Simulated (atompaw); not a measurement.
Building the PAW (atompaw) potential for Pr (PBE, scalar-relativistic).

atompaw 4.2.0.5 was run on this input:

```
Pr 59
GGA-PBE scalarrelativistic loggrid 2001 logderivrange -5 5 251
6 6 5 4 0 0
6 1 0
5 2 1
4 3 2
0 0 0
c
c
c
c
v
v
c
c
c
v
v
c
c
v
c
2
2.85 2.35 2.35 2.50
n
n
y
0.5
n
custom polynom2 7 10 vanderbiltortho sinc
3 0.5 vpsmatchnc
2.20
2.85
2.85
2.85
2.25
2.85
PWSCFOUT
UPFDX 0.0125d0 UPFXMIN -7.d0 UPFZMESH 59.d0
END
```

Command:

```bash
atompaw < Pr.input > Pr.log
```

Output (summary file):

```
[... start of the log left out ...]
   Valence                  :     -485.07798312666273

 PAW parameters:
       lmax =            2
         rc =    2.8589841735363035
        irc =         1506
   rc_shape =    2.3520274805474526
    rc_vloc =    2.3520274805474526
    rc_core =    2.5157836388707491
   Vloc: VPS match (norm-conservation) with l= 3;e=   5.0000E-01
   Projector type: improved polynomial pseudization + Vanderbilt ortho.
   Sinc^2 compensation charge shape zeroed at   2.3520E+00

 Number of basis functions     6
 No.   n  nodes  l      Energy         Cp coeff         Occ
  1    5    4    0   -0.3099312E+01  0.1118379E+00  0.2000000E+01
  2    6    5    0   -0.2798310E+00  0.8247352E+01  0.2000000E+01
  3    5    3    1   -0.1761964E+01 -0.3451540E+01  0.6000000E+01
  4    6    4    1   -0.9883780E-01  0.1150933E+03  0.0000000E+00
  5    5    2    2   -0.2205077E+00 -0.4994194E+01  0.1000000E+01
  6  999    3    2    0.5000000E+00 -0.2916506E+00  0.0000000E+00

 Eigenvalues of overlap operator (in the basis of projectors):
    1       -3.72978323E-02
    2       -4.08284698E-03
    3        3.60044431E+00
    4        3.90792534E+03
    5        5.28502871E+03
    6        1.70809640E+05

The overlap operator has at least one negative eigenvalue!
It might be not positive definite...
Program is stopping.
This probably means that your projectors are too similar
or that your PAW basis is incomplete.
Advice: try to change your input parameters (f.i. : reference energies).
```

The run stopped because the overlap operator built from these waves and projectors is not positive definite.

The run took about 8.5 s on one core of a shared server CPU.
